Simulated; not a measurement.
`O=[C]([SiH3])[SnH3]` + NH₃ → `NC(=O)[SiH3]` + `[SnH4]`  (substitution at a C–Sn bond)

Calculated with an electronic-structure code (gas phase, PBE0-D4/def2-TZVP geometries, no zero-point term in ΔE). CCSD(T)/CBS is the MP2 limit (def2-TZVPP, def2-QZVPP) plus CCSD(T) − MP2 in def2-TZVPP, frozen cores. This one scheme is used for every species. Elements past krypton have def2 core potentials. For Sn outer-core shells are correlated without core-valence functions, which leaves a few kJ/mol of doubt a bond. One conformer a species, not always the lowest.

`O=[C]([SiH3])[SnH3]`:

Cartesian coordinates in Å:
```
O 1.634 0.587 1.178
C 0.733 0.325 0.428
Si 0.496 1.178 -1.288
Sn -0.744 -1.244 1.071
H 1.555 2.179 -1.575
H -0.851 1.806 -1.260
H 0.491 0.088 -2.299
H -1.439 -0.745 2.547
H -1.975 -1.466 -0.098
H 0.100 -2.709 1.296
```

NH₃:

Z-matrix (Å, degrees):
```
N
H 1 1.013
H 1 1.013 2 107.1
H 1 1.013 2 107.1 3 -114.5
```

`NC(=O)[SiH3]`:

Z-matrix (Å, degrees):
```
Si
C 1 1.923
H 1 1.482 2 107.6
H 1 1.491 2 111.8 3 120.4
H 1 1.482 2 107.6 3 -119.2
O 2 1.216 1 118.4 3 59.6
N 2 1.354 1 118.7 3 -120.5
H 7 1.009 2 119.1 1 -180.0
H 7 1.003 2 121.7 1 0.0
```

`[SnH4]`:

```xyz
5

Sn    0.000    0.000    0.000
H    -1.324    1.019   -0.333
H     0.713    0.460    1.478
H     1.149    0.134   -1.251
H    -0.538   -1.613    0.107
```

```json
{"species": "`O=[C]([SiH3])[SnH3]`", "MP2/def2-TZVPP energy (Eh)": "-619.34790"}
{"species": "NH₃", "MP2/def2-TZVPP energy (Eh)": "-56.45581"}
{"species": "`NC(=O)[SiH3]`", "MP2/def2-TZVPP energy (Eh)": "-459.83395"}
{"species": "`[SnH4]`", "MP2/def2-TZVPP energy (Eh)": "-215.99516"}
```

(1) Work out ΔE.

Largest T1 diagnostic among the species: 0.016.

Answers

(1) ΔE = (-459.83395) + (-215.99516) − (-619.34790) − (-56.45581) = -0.02540 Eh = -15.9 kcal/mol. CCSD(T)/CBS gives -14.0 kcal/mol.

From PBE to PBE0 (25 % exact exchange), in def2-TZVPP and without D4, ΔE moves by −1.6 kcal/mol. In def2-TZVPP, CCSD(T) changes the Hartree–Fock value by +5.4 kcal/mol (the triples alone add +0.6 kcal/mol) and MP2 changes it by +4.8 kcal/mol.

Wall-clock times of runs on species here (4 to 10 atoms): PBE0-D4/def2-TZVPP single point (4 runs), 0.46 to 3.1 s each; PBE0-D4/def2-TZVP relaxation (4 runs), 2.4 to 26 s each; MP2/def2-QZVPP single point (2 runs), 14 to 21 s each; CCSD(T)/def2-TZVPP single point (4 runs), 1.6 to 77 s each. They ran on 2 to 4 threads of various AMD EPYC, Arm Neoverse and Intel Xeon processors. The hosts were shared with other jobs. The program was a development build.
